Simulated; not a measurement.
C₂H₅BO, SMILES `OC1BC1`, 9 atoms. Charge 0, multiplicity 1. All runs use 2 threads of an Arm Neoverse V1 on a shared host. Correlated methods freeze the cores.

**Question.** Give the basis size and wall time and peak host memory of each of these runs. RKS B3LYP-D4/def2-TZVPP energy and forces; RHF-CCSD(T)/def2-TZVPP energy; RKS ωB97M-V/def2-TZVPP energy and forces; direct RPA on PBE orbitals/def2-TZVPP energy; RKS PBE0-D4/def2-QZVPP energy; RKS PBE0-D4/def2-TZVP frequencies; RKS PBE0-D4/def2-TZVP relaxation (8 steps); RKS ωB97M-V/def2-QZVPP energy; RKS r2SCANh-D4/def2-TZVPP energy; RHF-CCSD(T)/def2-SVP energy; RKS SPW92 (LDA)/def2-TZVPP energy; RKS PBE0-D4/def2-SVP energy. (Best estimate.)

**Answer.** The program gave: Other jobs shared the machine, so times are rough.

```tsv
level	job	functions	wall time	peak host memory (GiB)
RKS PBE0-D4/def2-SVP	energy	81	0.9 s	0.13
RKS SPW92 (LDA)/def2-TZVPP	energy	194	1.2 s	0.18
RHF-CCSD(T)/def2-SVP	energy	81	2.8 s	0.26
RKS B3LYP-D4/def2-TZVPP	energy and forces	194	3.5 s	0.36
RKS r2SCANh-D4/def2-TZVPP	energy	194	4.6 s	0.37
direct RPA on PBE orbitals/def2-TZVPP	energy	194	5.5 s	0.39
RKS PBE0-D4/def2-QZVPP	energy	378	6.5 s	0.84
RKS ωB97M-V/def2-TZVPP	energy and forces	194	10 s	0.47
RKS ωB97M-V/def2-QZVPP	energy	378	17 s	1.1
RKS PBE0-D4/def2-TZVP	relaxation (8 steps)	154	24 s	0.27
RHF-CCSD(T)/def2-TZVPP	energy	194	66 s	2.3
RKS PBE0-D4/def2-TZVP	frequencies	154	100 s	0.28
```

B3LYP here is the variant with VWN-RPA as its local correlation; programs differ in this.
